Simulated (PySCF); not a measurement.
A PySCF script (with the pyscf-properties extension) for the NMR shieldings of `CO[Si@H]1O[C@@H](C)[C@@H](C)O1`, C5H12O3Si, on a GFN2-xTB geometry:

```python
import basis_set_exchange as bse
import numpy as np
from pyscf import gto, dft
from pyscf.prop import nmr

atoms = """
C     3.606998    0.041682    0.319051
O     2.299558    0.476033    0.107803
Si    1.207322   -0.174591   -0.874499
O     0.139656   -1.154092   -0.117673
C    -1.158670   -0.840007   -0.557116
C    -2.181934   -1.263790    0.481936
C    -1.150616    0.669785   -0.910941
C    -1.476076    1.577811    0.267000
O     0.147322    0.960138   -1.365310
H     4.086614   -0.214427   -0.627372
H     3.617905   -0.836911    0.967517
H     4.156885    0.852644    0.796864
H     1.780774   -0.839063   -2.037665
H    -1.334863   -1.389877   -1.492898
H    -3.176941   -0.953100    0.174605
H    -2.163992   -2.345581    0.584752
H    -1.941376   -0.824493    1.444927
H    -1.844144    0.860370   -1.738529
H    -1.305105    2.608910   -0.030913
H    -0.808166    1.342949    1.091807
H    -2.510073    1.462553    0.578372
"""
names = dict.fromkeys(["C", "O", "Si", "H"], "pcSseg-1")
basis = {el: gto.basis.parse(bse.get_basis(n, elements=[el], fmt="nwchem")) for el, n in names.items()}
mol = gto.M(atom=atoms, basis=basis, charge=0, verbose=0)
mf = dft.RKS(mol, xc="PBE0")
mf.grids.level = 2
mf.grids.alignment = dft.numint.BLKSIZE   # the property module wants whole blocks of grid points
mf.conv_tol = 1e-9
mf.kernel()

calc = nmr.RKS(mf)   # GIAO
C = mf.mo_coeff
Co = C[:, mf.mo_occ > 0]
resp = mf.gen_response(singlet=True, hermi=2)
def vind(x):   # induced exchange potential for any number of trial vectors
    d = np.einsum("pi,xij,qj->xpq", C, 2 * x.reshape(-1, C.shape[1], Co.shape[1]), Co, optimize=True)
    return np.einsum("xpq,pi,qj->xij", resp(d - d.transpose(0, 2, 1)), C, Co, optimize=True).ravel()
mo1, _ = nmr.rhf.solve_mo1(calc, with_cphf=vind)
sigma = calc.kernel(mo1)
for i, s in enumerate(sigma):   # ppm
    w = np.linalg.eigvalsh((s + s.T) / 2)
    print("%2d %-2s iso %8.1f  s11 %8.1f  s22 %8.1f  s33 %8.1f" % (i, mol.atom_pure_symbol(i), w.mean(), *w))
```

**Question.** What are the results?

**Answer.** 
```
 0 C  iso    135.7  s11    107.8  s22    113.8  s33    185.4
 1 O  iso    296.5  s11    210.7  s22    316.3  s33    362.6
 2 Si iso    381.9  s11    357.1  s22    378.7  s33    409.9
 3 O  iso    265.3  s11    219.0  s22    250.3  s33    326.6
 4 C  iso    112.4  s11     81.7  s22    110.0  s33    145.5
 5 C  iso    167.2  s11    157.4  s22    160.8  s33    183.5
 6 C  iso    112.1  s11     89.6  s22    100.1  s33    146.6
 7 C  iso    167.3  s11    150.6  s22    166.6  s33    184.5
 8 O  iso    253.0  s11    211.3  s22    243.3  s33    304.3
 9 H  iso     27.8  s11     23.5  s22     25.6  s33     34.5
10 H  iso     27.8  s11     22.8  s22     25.9  s33     34.8
11 H  iso     27.7  s11     23.2  s22     25.3  s33     34.6
12 H  iso     27.2  s11     23.5  s22     24.5  s33     33.6
13 H  iso     27.4  s11     23.8  s22     25.6  s33     32.8
14 H  iso     31.0  s11     26.4  s22     28.7  s33     37.9
15 H  iso     30.1  s11     25.7  s22     27.7  s33     37.0
16 H  iso     30.5  s11     26.7  s22     30.2  s33     34.6
17 H  iso     27.7  s11     24.1  s22     26.5  s33     32.6
18 H  iso     30.4  s11     26.2  s22     28.3  s33     36.7
19 H  iso     30.5  s11     27.2  s22     30.2  s33     34.2
20 H  iso     30.9  s11     25.6  s22     29.6  s33     37.6
```

These numbers come from an equivalent density-fitted implementation of the same equations, which agrees with the script to about 0.01 ppm for H and up to a few tenths of a ppm for heavy atoms, so last digits may differ.

**Question.** Turn these shieldings into chemical shifts. δ = σ(ref) − σ, references computed at the same level: 13C (186.93 ppm), 29Si (349.16 ppm), 1H (31.72 ppm) against TMS; 17O (336.08 ppm) against H2O.

**Answer.** Averaging equivalent atoms: C 4/6: 74.7; C 0: 51.3; C 5/7: 19.7; O 3/8: 76.9; O 1: 39.6; Si 2: -32.8; H 12: 4.55; H 13/17: 4.14; H 9/10/11: 3.92; H 14/15/16/18/19/20: 1.13 ppm. Experimental scales use liquid or dissolved standards, which lie at an offset from isolated H2O (liquid H2O: subtract about 36 ppm).

Size and cost of the density-fitted run: 220 basis functions, 40 s wall time on 1 thread of an Arm Neoverse V1, shared host; peak memory 0.99 GiB.
